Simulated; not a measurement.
Harmonic frequencies (cm⁻¹) at PBE0-D4/def2-TZVP from the program: 40, 93, 122, 134, 189, 194, 232, 245, 291, 352, 363, 422, 459, 562, 571, 631, 662, 699, 714, 781, 813, 1149, 1167, 1193, 1458, 1485, 1488, 3025, 3100, 3124, 3865, 3867, 3870.

Each molecule was computed in one conformer, which needn't be the lowest.

Q: Which molecule is it?
A. `[OH][W]([OH])([OH])([OH])=[S]`
B. `C[O][W]([OH])([OH])([OH])=[S]`
C. `[CH3][W](=[NH])(=[NH])[F]`
D. `C[O][W]([F])(=[S])([Cl])[Cl]`

A: B.

Wall times of runs on species here: PBE0-D4/def2-TZVP vibrational analysis (4 runs), 58 s to 2.7 min each. They ran on 2 to 4 threads of AMD EPYC 7R13 or Arm Neoverse V1 (where recorded), plus one NVIDIA H100 GPU for 3 of the runs. Some shared hosts and GPUs; development build.
